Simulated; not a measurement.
Match the barriers

Saddle point of CH$_{4}$BFO, closed shell (CH₄BFO ([CH3][O][BH][F]) → CH₂BFO ([F][B]1[CH2][O]1) + H₂; bonds formed: B1–C4, H2–H5; bonds broken: B1–H2, C4–H5), PBE0-D4/def2-TZVP structure:

| atom | x (Å) | y (Å) | z (Å) |
| --- | --- | --- | --- |
| B1 | -0.0127 | -0.7234 | -0.0658 |
| H2 | 0.4844 | -0.8132 | -1.3016 |
| O3 | -1.2486 | -0.0655 | -0.0715 |
| C4 | -0.2208 | 0.8034 | 0.3578 |
| H5 | 0.8487 | -0.0732 | -0.7676 |
| F6 | 0.3927 | -1.7811 | 0.6605 |
| H7 | -0.0907 | 1.7001 | -0.2462 |
| H8 | -0.1531 | 0.9526 | 1.4345 |

Basis: def2-TZVPP, with def2-QZVPP for the basis limit; cores frozen in the correlated methods. Extrapolation: Hartree–Fock as exp(−7.88 √X), correlation as X^−2.97. Four methods, as single points on the PBE0-D4 structures, gave these electronic barriers from the start structure: 2.607, 3.012, 3.625, 4.245 eV.

Problem. The methods were, in alphabetical order, BHLYP-D4, HF, r2SCAN-D4, SPW92. Which gave which? (A judgement: the text doesn't fix the answer.)

Solution. Computed: SPW92 2.607; r2SCAN-D4 3.012; BHLYP-D4 3.625; HF 4.245 eV. For comparison, CCSD(T) at an estimated basis limit (MP2 extrapolated from triple and quadruple zeta, plus CCSD(T) − MP2 in triple zeta) gives 3.350 eV.

T1 diagnostic: at most 0.015.

Labels in which every atom is bracketed show which atoms are joined, not bond orders.

For scale, one of the runs: CCSD(T)/def2-TZVPP, 180 basis functions, launched by `dft run in.yaml --threads 2 --pin off --events-out ev --progress --plain --max-ram 4352MiB`. The run took 44 s on 2 CPU threads of an Intel Xeon Platinum 8488C (shared host), with 1.9 GiB of host memory at its peak.
